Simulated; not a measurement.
All-electron atom: the uranium ion U+ in [Hg] 5f4 6p5 7s2 (not the ground configuration).

Method: scalar-relativistic Kohn-Sham, BLYP, spin-polarised, spherical densities, finite nucleus; open shells are filled with parallel spins first (spin-orbit coupling, left out, can overturn this in heavy ions); Fermi nuclear charge, rms radius 5.8571 fm; computed with a radial shooting solver on a logarithmic mesh with Libxc functionals.

Energy parts (Ry):
total: -55923.6529
kinetic: 65676.7092
electron-nucleus: -141438.1655
Hartree: 20783.4870
exchange-correlation: -945.6836

Orbitals (lengths in bohr, moments of r in powers of bohr; r(max) is where P^2 peaks; r(90%) holds 90 % of the orbital's charge):
orbital  occ.  eigenvalue (Ry)    r(max)  r(90%)       <r^4>
1s up       1        -8521.066  0.008131  0.0253   1.961e-07
1s down     1        -8521.063  0.008131  0.0253   1.961e-07
2s up       1        -1593.783   0.04832  0.0896  0.00002685
2s down     1        -1593.781   0.04832  0.0896  0.00002685
2p up       3        -1325.273   0.04127  0.0874  0.00002440
2p down     3        -1325.270   0.04127  0.0874  0.00002440
3s up       1        -402.6953    0.1367   0.217   0.0009469
3s down     1        -402.6696    0.1367   0.217   0.0009468
3p up       3        -328.1078    0.1395   0.228    0.001128
3p down     3        -328.0810    0.1395   0.228    0.001128
3d up       5        -263.1259    0.1140   0.214   0.0008710
3d down     5        -263.1048    0.1140   0.214   0.0008709
4s up       1        -102.8689    0.3045   0.458     0.01916
4s down     1        -102.8498    0.3045   0.458     0.01916
4p up       3        -78.48769    0.3254   0.498     0.02659
4p down     3        -78.47114    0.3254   0.498     0.02659
4d up       5        -53.86791    0.3285   0.530     0.03348
4d down     5        -53.84996    0.3285   0.529     0.03345
4f up       7        -27.77012    0.2854   0.550     0.03880
4f down     7        -27.74343    0.2855   0.549     0.03870
5s up       1        -23.17455    0.6335   0.943      0.3488
5s down     1        -23.08648    0.6329   0.941      0.3463
5p up       3        -15.65344    0.7042    1.07      0.5784
5p down     3        -15.53769    0.7032    1.07      0.5725
5d up       5         -7.73018    0.7982    1.29       1.214
5d down     5         -7.58022    0.7961    1.29       1.197
5f up       4         -0.77133     1.076    2.42       16.96
5f down     0         -0.59692     1.071    2.59       23.76
6s up       1         -4.06950     1.354    2.09       8.420
6s down     1         -3.87076     1.353    2.11       8.664
6p up       3         -2.26806     1.615    2.60       20.08
6p down     2         -2.09911     1.624    2.66       21.86
7s up       1         -0.73354     3.268    5.26       330.2
7s down     1         -0.70184     3.356    5.40       367.2

The highest occupied level is 7s down at -9.549 eV. The spin density at the nucleus is -4.48 e/bohr^3 (1s -1.30, 2s -0.40, 3s -6.71, 4s 7.36, 5s -32.18, 6s 12.53, 7s 16.22).

Cost: the calculation behind this took 0.3 s of wall time on one thread (processor not recorded).
